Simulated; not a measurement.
Consider the formal exchange of groups at a C–O bond: `C[O][Cd][OH]` + `B1CC[SiH2]1` → `C[SiH]1BCC1` + `[OH][Cd][OH]`.

Isolated molecules relaxed with PBE0-D4/def2-TZVP; ΔE leaves out vibrations. CBS: MP2 limit from def2 TZ/QZ plus the TZ coupled-cluster correction, frozen cores. Functionals use def2-TZVPP. Elements past krypton have def2 core potentials. For Cd outer-core shells are correlated without core-valence functions, which leaves a few kJ/mol of doubt a bond. Each species was taken in one conformer, which may not be the lowest.

`C[O][Cd][OH]`:

Cartesian coordinates in Å:
```
C -1.394 -0.853 0.107
O -0.941 0.469 0.198
Cd 0.926 0.954 -0.145
O 2.724 1.597 -0.579
H -0.906 -1.530 0.822
H -1.273 -1.286 -0.897
H -2.467 -0.862 0.335
H 3.330 1.512 0.160
```

`B1CC[SiH2]1`:

Cartesian coordinates in Å:
```
B 0.584 0.871 -0.914
C -0.666 -0.084 -0.897
C -0.783 -0.402 0.621
Si 1.045 0.071 0.884
H 0.905 1.693 -1.717
H -0.301 -0.983 -1.429
H -1.586 0.206 -1.415
H -1.432 0.328 1.112
H -1.143 -1.399 0.876
H 1.438 0.816 2.115
H 1.940 -1.118 0.764
```

`C[SiH]1BCC1`:

Cartesian coordinates in Å:
```
C -0.491 0.522 1.945
Si 0.551 -0.416 0.692
B -0.480 -1.416 -0.736
C -0.305 -0.127 -1.619
C 0.885 0.575 -0.904
H 0.100 1.311 2.417
H -1.357 0.985 1.467
H -0.853 -0.146 2.730
H 1.741 -0.989 1.393
H -0.991 -2.458 -1.017
H -1.235 0.433 -1.408
H -0.257 -0.203 -2.711
H 0.860 1.666 -0.898
H 1.833 0.264 -1.351
```

`[OH][Cd][OH]`:

Cartesian coordinates in Å:
```
O 0.241 -0.622 1.858
Cd -0.139 0.085 0.072
O -0.657 0.876 -1.642
H 0.459 -1.556 1.842
H 0.096 1.217 -2.130
```

Problem. Is it downhill or uphill in electronic energy at CCSD(T)/CBS, and by how much? (An estimate is asked.)

Solution. The calculation gave: Downhill: ΔE = -107.8 kJ/mol.

Problem. What do these levels give: PBE-D4, PBE0-D4, B2PLYP, HF/def2-TZVPP, SCS-MP2/def2-QZVPP, CCSD/CBS(def2)? (Estimate.)

Solution. The calculation gave: PBE-D4 -99.5, PBE0-D4 -102.2, B2PLYP -98.7, HF/def2-TZVPP -86.9, SCS-MP2/def2-QZVPP -106.1, CCSD/CBS(def2) -106.9 kJ/mol.

Largest T1 diagnostic among the species: 0.017.

The D4 term adds −3.4 kJ/mol with B3LYP and −2.2 kJ/mol with PBE0; it sums over pairs of atoms, weighted by their polarisabilities, and B3LYP, whose exchange is more repulsive, gets the larger term. In def2-TZVPP, CCSD(T) changes the Hartree–Fock value by −14.4 kJ/mol (the triples alone add −0.9 kJ/mol) and MP2 changes it by −23.3 kJ/mol.

B3LYP here is the variant with VWN-RPA as its local correlation; programs differ in this.

Wall-clock times of runs on species here (5 to 14 atoms): PBE-D4/def2-TZVPP single point (4 runs), 0.5 to 3.6 s each; PBE0-D4/def2-TZVPP single point (4 runs), 0.5 to 4 s each; MP2/def2-QZVPP single point (4 runs), 1.9 to 35 s each; PBE0-D4/def2-TZVP relaxation (4 runs), 12 to 41 s each; PBE0-D4/def2-TZVP vibrational analysis (3 runs), 11 s to 2.5 min each; CCSD(T)/def2-TZVPP single point (4 runs), 11 s to 6.1 min each. They ran on 2 to 4 threads of various AMD EPYC and Arm Neoverse processors. The hosts were shared with other jobs. The program was a development build.
